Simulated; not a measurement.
The numbers below are computed, except where a source is named.
Bk III, 95 electrons, occupied as [Hg] 5f9 6p5 6f1 (not the ground configuration). Code: a radial shooting solver on a logarithmic mesh with Libxc functionals. Model: Dirac Kohn-Sham, XLYP, spin-unpolarised, spherical densities, point nucleus; open shells fill j = l - 1/2 first.

Spin-orbit splittings of the eigenvalues, e(l+1/2) - e(l-1/2), with zeta = 2 splitting/(2l+1) and mean radii in bohr:

| shell | occ. | splitting (eV) | zeta (eV) | <r> j=l-1/2 | <r> j=l+1/2 |
|---|---|---|---|---|---|
| 2p | 6 | 5004 | 3336 | 0.04175 | 0.05270 |
| 3p | 6 | 1169 | 779.5 | 0.1270 | 0.1467 |
| 3d | 10 | 229.4 | 91.76 | 0.1260 | 0.1317 |
| 4p | 6 | 312.9 | 208.6 | 0.2909 | 0.3288 |
| 4d | 10 | 56.34 | 22.54 | 0.3234 | 0.3344 |
| 4f | 14 | 15.33 | 4.379 | 0.3190 | 0.3243 |
| 5p | 6 | ? | ? | 0.6219 | 0.7026 |
| 5d | 10 | 11.67 | 4.669 | 0.7748 | 0.8029 |
| 5f | 9 | 1.500 | 0.4287 | 1.181 | 1.218 |
| 6p | 5 | 12.63 | 8.417 | 1.472 | 1.716 |
| 6d | 0 | 0.9117 | 0.3647 | 2.436 | 2.543 |
| 6f | 1 | 0.04031 | 0.01152 | 5.760 | 5.815 |
| 7p | 0 | 1.905 | 1.270 | 3.705 | 4.191 |

Estimate the 5p splitting.

Answer. 78.70 eV (zeta = 52.47 eV).

The calculation behind this took 0.38 s of wall time on one thread (processor not recorded).
